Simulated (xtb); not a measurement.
tetrakis(4-iodophenyl)tin (C24H16I4Sn), SMILES Ic1cc[c]([Sn]([c]2ccc(I)cc2)([c]2ccc(I)cc2)[c]2ccc(I)cc2)cc1. All values are semi-empirical tight-binding results from xtb (GFN2-xTB unless named), good for trends rather than for accurate numbers. The structure is a stationary point at GFN2-xTB. The values are those of a single conformer.

Optimised geometry:

Bonds (Å): I1–C2 2.117, C2–C3 1.382, C2–C7 1.382, C3–C4 1.383, C3–H30 1.079, C4–C5 1.387, C4–H31 1.081, C5–C6 1.386, C5–Sn8 2.188, C6–C7 1.383, C6–H32 1.081, C7–H33 1.080, Sn8–C9 2.187, Sn8–C16 2.187, Sn8–C23 2.187, C9–C10 1.386, C9–C15 1.387, C10–C11 1.383, C10–H34 1.081, C11–C12 1.382, C11–H35 1.080, C12–I13 2.118, C12–C14 1.382, C14–C15 1.383, C14–H36 1.080, C15–H37 1.081, C16–C17 1.386, C16–C22 1.387, C17–C18 1.383, C17–H38 1.081, C18–C19 1.382, C18–H39 1.079, C19–I20 2.118, C19–C21 1.382, C21–C22 1.383, C21–H40 1.080, C22–H41 1.081, C23–C24 1.387, C23–C29 1.386, C24–C25 1.383, C24–H42 1.081, C25–C26 1.382, C25–H43 1.080, C26–I27 2.118, C26–C28 1.382, C28–C29 1.383, C28–H44 1.080, C29–H45 1.081. Angles (°): I1–C2–C3 119.6, I1–C2–C7 119.6, C3–C2–C7 120.9, C2–C3–C4 119.2, C2–C3–H30 120.7, C4–C3–H30 120.1, C3–C4–C5 120.8, C3–C4–H31 119.1, C5–C4–H31 120.1, C4–C5–C6 119.0, C4–C5–Sn8 120.3, C6–C5–Sn8 120.7, C5–C6–C7 120.8, C5–C6–H32 120.1, C7–C6–H32 119.1, C2–C7–C6 119.3, C2–C7–H33 120.7, C6–C7–H33 120.1, C5–Sn8–C9 110.2, C5–Sn8–C16 110.1, C5–Sn8–C23 108.7, C9–Sn8–C16 107.9, C9–Sn8–C23 109.8, C16–Sn8–C23 110.2, Sn8–C9–C10 120.9, Sn8–C9–C15 120.1, C10–C9–C15 119.0, C9–C10–C11 120.8, C9–C10–H34 120.1, C11–C10–H34 119.1, C10–C11–C12 119.3, C10–C11–H35 120.1, C12–C11–H35 120.7, C11–C12–I13 119.6, C11–C12–C14 120.9, I13–C12–C14 119.5, C12–C14–C15 119.2, C12–C14–H36 120.7, C15–C14–H36 120.1, C9–C15–C14 120.8, C9–C15–H37 120.1, C14–C15–H37 119.1, Sn8–C16–C17 121.0, Sn8–C16–C22 120.0, C17–C16–C22 119.0, C16–C17–C18 120.8, C16–C17–H38 120.0, C18–C17–H38 119.1, C17–C18–C19 119.3, C17–C18–H39 120.1, C19–C18–H39 120.7, C18–C19–I20 119.6, C18–C19–C21 120.9, I20–C19–C21 119.6, C19–C21–C22 119.2, C19–C21–H40 120.7, C22–C21–H40 120.1, C16–C22–C21 120.8, C16–C22–H41 120.1, C21–C22–H41 119.1, Sn8–C23–C24 120.4, Sn8–C23–C29 120.6, C24–C23–C29 119.0, C23–C24–C25 120.8, C23–C24–H42 120.1, C25–C24–H42 119.1, C24–C25–C26 119.2, C24–C25–H43 120.1, C26–C25–H43 120.7, C25–C26–I27 119.5, C25–C26–C28 120.9, I27–C26–C28 119.6, C26–C28–C29 119.3, C26–C28–H44 120.7, C29–C28–H44 120.1, C23–C29–C28 120.8, C23–C29–H45 120.0, C28–C29–H45 119.2.
Charge 0, spin multiplicity 1.

For metal compounds this method's bond lengths and energies can be far off.

- orbital gap = 3.82 eV
- zero-point energy = 192.8 kcal/mol
- G − E(el) at 298.15 K (modified RRHO) = 151.2 kcal/mol

Computed atomic charges and the Wiberg bond orders between heavy atoms:
charges (e) I1 -0.13, C2 0.06, C3 -0.03, C4 -0.03, C5 -0.04, C6 -0.02, C7 -0.03, Sn8 0.11, C9 -0.04, C10 -0.02, C11 -0.03, C12 0.06, I13 -0.13, C14 -0.03, C15 -0.03, C16 -0.04, C17 -0.02, C18 -0.03, C19 0.06, I20 -0.13, C21 -0.03, C22 -0.03, C23 -0.04, C24 -0.03, C25 -0.03, C26 0.06, I27 -0.13, C28 -0.03, C29 -0.02, H30 0.05, H31 0.04, H32 0.04, H33 0.05, H34 0.04, H35 0.05, H36 0.05, H37 0.04, H38 0.04, H39 0.05, H40 0.05, H41 0.04, H42 0.04, H43 0.05, H44 0.05, H45 0.04. Bond orders I1–C2 0.97, C2–C3 1.42, C3–C4 1.44, C4–C5 1.43, C5–C6 1.43, C2–C7 1.42, C6–C7 1.43, C5–Sn8 0.70, Sn8–C9 0.70, C9–C10 1.43, C10–C11 1.43, C11–C12 1.42, C12–I13 0.97, C12–C14 1.42, C9–C15 1.43, C14–C15 1.44, Sn8–C16 0.70, C16–C17 1.43, C17–C18 1.43, C18–C19 1.42, C19–I20 0.97, C19–C21 1.42, C16–C22 1.43, C21–C22 1.44, Sn8–C23 0.70, C23–C24 1.43, C24–C25 1.44, C25–C26 1.42, C26–I27 0.97, C26–C28 1.42, C23–C29 1.43, C28–C29 1.43.
